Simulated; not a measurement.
The numbers below are computed, except where a source is named.
All-electron atom: Am4+ in [Xe] 4f14 5d10 5f5 6s1 6p6 7p1 (not the ground configuration). Code: a radial shooting solver on a logarithmic mesh with Libxc functionals. Model: Dirac Kohn-Sham, exchange-only LDA, spin-unpolarised, spherical densities, finite nucleus; open shells fill j = l - 1/2 first; Fermi nuclear charge, rms radius 5.9048 fm.

Radial electron density D(r) = 4 pi r^2 rho(r):

| r (bohr) | D(r) (e/bohr) |
|---|---|
| 0.001873 | 57.40 |
| 0.002559 | 79.13 |
| 0.003495 | 104.0 |
| 0.004814 | 128.7 |
| 0.006576 | 145.8 |
| 0.009056 | 149.5 |
| 0.01237 | 140.1 |
| 0.0169 | 131.1 |
| 0.02328 | 143.1 |
| 0.0318 | 173.5 |
| 0.04379 | 183.6 |
| 0.05983 | 157.9 |
| 0.08173 | 156.4 |
| 0.1126 | 181.3 |
| 0.1538 | 142.7 |
| 0.2118 | 115.5 |
| 0.2893 | 131.6 |
| 0.3952 | 81.64 |
| 0.5443 | 45.78 |
| 0.7435 | 38.02 |
| 1.024 | 20.93 |
| 1.399 | 11.45 |
| 1.911 | 4.833 |
| 2.632 | 1.238 |
| 3.595 | 0.4235 |
| 4.951 | 0.07813 |
| 6.764 | 0.003250 |

D(r) has 4 maxima, at r = 0.00829, 0.0401, 0.113, 0.276 bohr, and minima at 0.0173, 0.0708, 0.199 bohr, inside which lie 2.10, 10.86, 30.21 electrons.

Cost: the run behind this took 0.15 s of wall time on one thread (processor not recorded).
